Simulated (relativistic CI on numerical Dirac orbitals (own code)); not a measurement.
Computed by Dirac-Coulomb-Breit CI, KLI orbitals optimised for each configuration, a model potential for QED, unscaled Slater integrals (own radial code, finite nucleus).

The strongest absorption lines from the ground level of an ion, among the configurations computed and to levels below about 19100 eV (vacuum wavelength in Å, gf): 0.7210 (0.85), 0.7911 (0.96), 0.7914 (1.5), 0.7916 (2), 0.8205 (0.7), 0.9526 (4.2), 0.9539 (1.3), 3.5745 (0.47).

(1) Which ion is it?
A. Rn LXXXI
B. Hg LXXIII
C. W LXVII
D. Rn LXXIX

## Answers

(1) D. Rn LXXIX has 8 electrons and the ground level 2s2.2p4 3P_2; the strongest line goes to 2s2.2p3.3d 3D°_3. The pattern of lines fixes the number of electrons, and along that sequence the line energies rise steadily with the charge (about as its square where n changes within one kind of shell, about linearly where n is kept but much faster in heavy ions where fine structure, which grows about as Z⁴, sets the gap, and irregularly where shells cross), which fixes Z. Configurations outside the model, such as inner-shell arrays, can give stronger lines. At this charge energies of transitions that change n are usually good to better than 1 %, and those within a shell (Δn = 0) to a few per cent.

LS names give the leading component of a level, which can be under half, so a name can repeat, a term be missing and a line seem to break the LS rules.

The run behind this needed 0.9 s of wall time on one thread (processor not recorded).
